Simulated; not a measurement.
`BC(=C)C[SiH3]` + `B1N[SiH2]1` → `BN1B[SiH2]1` + `C=CC[SiH3]`  (ligand exchange at a B–C bond)

Gas-phase electronic energies from the program, PBE0-D4/def2-TZVP geometries. CCSD(T)/CBS is the MP2 limit (def2-TZVPP, def2-QZVPP) plus CCSD(T) − MP2 in def2-TZVPP, frozen cores. Functionals use def2-TZVPP. One conformer a species, not always the lowest.

| species | r2SCANh energy (Eh) |
| --- | --- |
| `BC(=C)C[SiH3]` | -433.95830 |
| `B1N[SiH2]1` | -371.45069 |
| `BN1B[SiH2]1` | -396.89603 |
| `C=CC[SiH3]` | -408.53818 |

Task: Work out ΔE.

Result: ΔE = (-396.89603) + (-408.53818) − (-433.95830) − (-371.45069) = -0.02522 Eh = -0.69 eV. CCSD(T)/CBS gives -0.68 eV.

Largest T1 diagnostic among the species: 0.014.

At CCSD(T), def2-SVP lies −0.05 eV from the extrapolated value and def2-TZVPP −0.01 eV. In def2-TZVPP, CCSD(T) changes the Hartree–Fock value by +0.17 eV (the triples alone add +0.03 eV) and MP2 changes it by +0.17 eV.

Wall-clock times of runs on species here: PBE0-D4/def2-TZVP vibrational analysis (4 runs), 46 s to 3.2 min each. They ran on 2 to 4 threads of various Arm Neoverse and Intel Xeon processors. Shared hosts; development build.
